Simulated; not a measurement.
Two members of one family (InSb nanocrystals, H-capped) that differ in charge, which shifts all levels, computed with an electronic-structure code in the gas phase; def2 core potentials for In, Sb, no spin–orbit coupling. Levels of anions in sets without diffuse functions are rough. The structures are stationary points that may keep the symmetry of their start.

First: In5Sb5H18, cut from wurtzite, disc (singlet, charge 0, PBE-D4/def2-SVP geometry).

| atom | x (Å) | y (Å) | z (Å) |
| --- | --- | --- | --- |
| Sb1 | -2.989 | 1.248 | -3.230 |
| In2 | -1.282 | 3.196 | -1.854 |
| Sb3 | 0.336 | 1.443 | -0.216 |
| In4 | 2.621 | 2.715 | 1.022 |
| Sb5 | 4.101 | 0.376 | 1.995 |
| In6 | -4.647 | -0.998 | -2.437 |
| Sb7 | -2.535 | -1.923 | -0.627 |
| In8 | -1.054 | -0.452 | 1.354 |
| Sb9 | 1.008 | -2.359 | 1.983 |
| In10 | 3.465 | -1.998 | 3.539 |
| H11 | -4.018 | 2.176 | -4.253 |
| H12 | -2.054 | 0.618 | -4.528 |
| H13 | -0.256 | 3.827 | -3.107 |
| H14 | -2.374 | 4.033 | -0.791 |
| H15 | 1.040 | 0.355 | -1.353 |
| H16 | 3.616 | 3.352 | -0.254 |
| H17 | 2.056 | 3.486 | 2.475 |
| H18 | 4.973 | -0.242 | 0.648 |
| H19 | 5.499 | 1.007 | 2.778 |
| H20 | -4.738 | -2.149 | -3.735 |
| H21 | -5.885 | -0.386 | -1.385 |
| H22 | -1.253 | -2.444 | -1.649 |
| H23 | -2.845 | -3.490 | 0.016 |
| H24 | -2.006 | 0.031 | 2.726 |
| H25 | 1.527 | -2.784 | 0.399 |
| H26 | 0.239 | -3.870 | 2.287 |
| H27 | 2.919 | -1.476 | 5.102 |
| H28 | 4.536 | -3.291 | 3.093 |

```csv
level,HOMO (eV),LUMO (eV),gap (eV)
PBE-D4/def2-SVP,-5.80,-2.61,3.20
PBE-D4/def2-TZVP,-5.86,-2.71,3.16
revPBE-D4/def2-TZVP,-5.81,-2.62,3.19
r2SCAN-D4/def2-TZVP,-6.08,-2.54,3.53
PBE0-D4/def2-SVP,-6.67,-1.96,4.71
```

Second: In6Sb5H18⁻, cut from wurtzite (singlet, charge -1, PBE-D4/def2-SVP geometry).

```xyz
29

In    0.423   -3.556    0.339
Sb   -0.716   -1.524    2.070
Sb    3.258   -0.115    0.588
In    1.322    0.332    2.684
In   -3.182   -0.045    1.682
Sb    0.240    2.827    1.710
Sb    0.455   -1.971   -2.062
In    2.809   -0.379   -2.319
In   -2.015   -0.887   -3.086
Sb   -2.559    0.964   -0.940
In   -1.058    3.390   -0.883
H     2.073   -3.787    0.899
H    -0.728   -4.869    0.192
H    -0.857   -2.264    3.626
H     4.124   -1.492    1.153
H     4.548    0.991    0.923
H     2.071    0.500    4.259
H    -4.508   -1.187    1.598
H    -3.129    1.278    2.839
H    -0.813    3.313    2.983
H     1.444    4.016    2.078
H     0.829   -3.192   -3.227
H     4.191   -1.305   -2.871
H     2.502    1.280   -2.773
H    -3.224   -2.156   -3.018
H    -1.660    0.032   -4.536
H    -4.097    1.609   -1.391
H     0.317    3.403   -1.961
H    -2.057    4.792   -0.555
```

Q: Estimate how these quantities change from the first to the second (second minus first).

A: 
```csv
level,Δ HOMO (eV),Δ LUMO (eV),Δ gap (eV)
PBE-D4/def2-SVP,2.89,3.08,0.20
PBE-D4/def2-TZVP,2.85,3.02,0.17
revPBE-D4/def2-TZVP,2.86,3.03,0.17
r2SCAN-D4/def2-TZVP,2.85,3.05,0.19
PBE0-D4/def2-SVP,2.89,3.12,0.24
```

Wall time of the runs with 28 to 29 atoms in the input: PBE-D4/def2-SVP single point (2 runs), 4.2 to 7 s each; PBE0-D4/def2-TZVP single point (2 runs), 4.5 to 13 s each; PBE-D4/def2-TZVP single point (7 runs), 5.5 to 21 s each; PBE0-D4/def2-SVP single point (2 runs), 7 to 12 s each; r2SCAN-D4/def2-TZVP single point (2 runs), 8.6 to 20 s each; revPBE-D4/def2-TZVP single point (3 runs), 5.5 to 17 s each; PBE-D4/def2-SVP relaxation (2 runs), 47 to 49 s each. They ran on one NVIDIA H100 GPU, with 2 threads of AMD EPYC 7R13. Launch command of the longest: `dft run in.yaml --threads 2 --pin off --events-out ev --progress --plain --max-ram 32768MiB --backend cuda --devices 0, --max-vram 18GiB`. This isn't a like-for-like benchmark. The hosts and some GPUs were shared with other jobs. The program was a development build.
